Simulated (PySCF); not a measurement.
# Ionisation energy of Hs⁹¹⁺ by level of theory

Hs⁹¹⁺ [Ne] 3s2 3p5 (2P) → Hs⁹²⁺ [Ne] 3s2 3p4 (3P), as a difference of total energies. Computed with PySCF 2.14 in an even-tempered Gaussian basis (16 s from 37 bohr⁻², ratio 2.5; 13 p from 48 bohr⁻², ratio 2.5; 4 d from 190 bohr⁻², ratio 2.7; 4 f from 280 bohr⁻², ratio 2.7), with scalar relativity by spin-free X2C-1e. Correlated levels: outer shells: 1s2 frozen; virtual orbitals above 40 to 60 times the deepest correlated orbital energy dropped. The calculations carry no spin-orbit coupling.

| method | ionisation energy (eV) |
| --- | --- |
| UHF | 15069.4 |
| LDA | 15069.5 |
| PBE | 15072.2 |
| PBE0 | 15072.0 |
| r2SCAN | 15073.6 |
| BLYP | 15072.9 |
| BHandHLYP | 15072.0 |
| MP2 (outer shells) | 15070.9 |
| SCS-MP2 (outer shells) | 15070.9 |

Spin-orbit coupling is strong in these open shells (close to jj coupling). The scalar numbers leave it out and a first-order estimate fails, so it can dominate the gap to the real levels.

Breit and QED terms and the two-electron picture change are absent.

For comparison: 14400 ± 300 eV (theoretical estimate listed by NIST; NIST Atomic Spectra Database, ionization energies).
